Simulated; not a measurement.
The numbers below are computed, except where a source is named.
Ce+, configuration [Xe] 4f1 5d2. Code: a radial shooting solver on a logarithmic mesh with Libxc functionals. Model: scalar-relativistic Kohn-Sham, PBE, spin-polarised, spherical densities, finite nucleus; open shells are filled with parallel spins first (spin-orbit coupling, left out, can overturn this in heavy ions); Fermi nuclear charge, rms radius 4.8771 fm.

Normalised radial functions P(r) = r R(r), r in bohr:

```
   r/bohr * 5p up, o 4f up (the largest magnitude, 0.947, reaches the edge; | marks zero, & curves that meet)
 0.003425                             &
 0.003988                             &
 0.004642                             &
 0.005404                             &
 0.006291                             &
 0.007324                             o*
 0.008527                             o*
 0.009926                             o*
  0.01156                             o*
  0.01345                             o *
  0.01579                             o *
  0.01838                             o *
   0.0214                             o  *
  0.02491                             o   *
    0.029                             o   *
  0.03376                             o    *
   0.0393                             o    *
  0.04575                             o     *
  0.05326                             o     *
    0.062                             o     *
  0.07218                             o    *
  0.08403                             |o *
  0.09783                             |&
   0.1148                            *| o
   0.1336                         *   |  o
   0.1556                       *     |   o
   0.1811                     *       |    o
   0.2109                     *       |      o
   0.2455                      *      |         o
   0.2858                          *  |            o
   0.3327                             | *             o
   0.3873                             |      *           o
   0.4509                             |          *          o
   0.5249                             |            *           o
   0.6111                             |          *              o
   0.7114                             |     *                    o
   0.8348                           * |                         o
   0.9718                   *         |                        o
    1.131           *                 |                     o
    1.317      *                      |                  o
    1.533    *                        |               o
    1.785     *                       |            o
    2.078         *                   |         o
    2.419              *              |       o
    2.816                   *         |     o
    3.279                       *     |   o
    3.817                          *  |  o
    4.443                           * | o
    5.214                            *|o
     6.07                             &
    7.067                             &
    8.227                             &
    9.578                             &
    11.15                             &
    12.98                             &
```

5p up: eigenvalue -27.653 eV, 3 radial nodes at r = 0.107, 0.317, 0.807 bohr, <r> = 1.77 bohr, 90 % of the charge inside 2.59 bohr. 4f up: eigenvalue -9.541 eV, 0 radial nodes, <r> = 1.12 bohr, 90 % of the charge inside 1.95 bohr.

Run time: the calculation behind this took 0.36 s of wall time on one thread (processor not recorded).
